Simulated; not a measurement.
Consider the hydrogenolysis of a C–Zn bond: `[SiH3]O[CH2][ZnH]` + H₂ → `CO[SiH3]` + `[ZnH2]`.

Gas-phase electronic energies from the program, PBE0-D4/def2-TZVP geometries. CCSD(T)/CBS is the MP2 limit (def2-TZVPP, def2-QZVPP) plus CCSD(T) − MP2 in def2-TZVPP, frozen cores. This one scheme is used for every species. DFT in def2-TZVPP. B3LYP here is the variant with VWN-RPA as its local correlation; programs differ in this. Scalar relativity is left out up to krypton. One conformer a species, not always the lowest.

`[SiH3]O[CH2][ZnH]`:

Cartesian coordinates in Å:
```
Si 1.330 -1.080 -0.486
O 0.104 0.008 -0.612
C -0.592 0.432 0.570
Zn -1.976 1.709 0.005
H 1.842 -1.313 -1.858
H 0.844 -2.358 0.107
H 2.417 -0.554 0.387
H 0.112 0.888 1.279
H -1.030 -0.436 1.082
H -3.051 2.706 -0.474
```

H₂:

Cartesian coordinates in Å:
```
H 0.271 0.185 0.178
H -0.271 -0.185 -0.178
```

`CO[SiH3]`:

```xyz
9

C     0.887   -0.834    0.610
O    -0.382   -0.700    0.015
Si   -0.921    0.726   -0.597
H     1.690   -0.593   -0.096
H     1.007   -1.870    0.930
H     0.989   -0.185    1.488
H    -2.276    0.467   -1.134
H    -0.019    1.215   -1.678
H    -0.975    1.773    0.462
```

`[ZnH2]`:

Z-matrix (Å, degrees):
```
Zn
H 1 1.544
H 1 1.544 2 180.0
```

Problem. Is it downhill or uphill in electronic energy at CCSD(T)/CBS, and by how much? (Estimate.)

Solution. Computed: Downhill: ΔE = -48.5 kJ/mol.

Problem. What do these levels give: B3LYP-D4, B2PLYP, BLYP, r2SCAN0, MP2/def2-TZVPP, HF/def2-QZVPP? (An estimate is asked.)

Solution. Computed: B3LYP-D4 -53.5, B2PLYP -55.4, BLYP -54.1, r2SCAN0 -58.1, MP2/def2-TZVPP -45.3, HF/def2-QZVPP -85.5 kJ/mol.

Largest T1 diagnostic among the species: 0.016.

From BLYP to BHLYP (50 % exact exchange), in def2-TZVPP and without D4, ΔE moves by −14.7 kJ/mol. Leaving LDA and LC-ωPBE aside and taking each functional with its dispersion term where it has one, the values, not all of them listed here, spread over 22.5 kJ/mol, from B97M-V to revPBE-D4. The D4 term adds +6.5 kJ/mol with B3LYP and +3.5 kJ/mol with PBE0; it sums over pairs of atoms, weighted by their polarisabilities, and B3LYP, whose exchange is more repulsive, gets the larger term.

Wall times of runs on species here (2 to 10 atoms): CCSD(T)/def2-QZVPP single point, 0.15 s on 2 threads; PBE-D4/def2-TZVPP single point (4 runs), 0.1 to 2.4 s each on 2 to 4 threads; LC-wPBE/def2-TZVPP single point (2 runs), 1.6 to 2.8 s each on 2 to 4 threads; B97M-V/def2-TZVPP single point (4 runs), 0.15 to 10 s each on 2 to 4 threads; MP2/def2-QZVPP single point, 16 s on 2 threads; PBE0-D4/def2-TZVP vibrational analysis (4 runs), 0.15 s to 2.2 min each on 2 to 4 threads. The processor was Arm Neoverse V2 (where recorded). Some hosts were shared with other jobs. The program was a development build.
